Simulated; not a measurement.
Results at the PBE0-D4/def2-TZVP geometry: HOMO–LUMO gap (PBE/def2-TZVPP) 3.88 eV; LUMO energy (PBE0/def2-TZVPP) -0.80 eV; LUMO energy (ωB97M-V/def2-TZVPP) 0.51 eV.

Each molecule was computed in one conformer, which needn't be the lowest.

Which molecule gave them?
A. `[CH3][In]([Br])[Br]`
B. `[CH3][In]([OH])[F]`
C. `CC[O][In]([O]CC)[O]CC`
D. `C[O][In]([CH3])[CH](C)C`

D. The others give `[CH3][In]([Br])[Br]`: 4.29, -1.77, -0.06; `[CH3][In]([OH])[F]`: 4.79, -1.32, 0.42; `CC[O][In]([O]CC)[O]CC`: 3.49, -1.58, 0.28.

Wall-clock times of runs on species here: PBE0-D4/def2-TZVP vibrational analysis (2 runs), 61 s to 2.3 min each. They ran on 2 to 4 threads of AMD EPYC 9R45 (where recorded). Some shared hosts; development build.
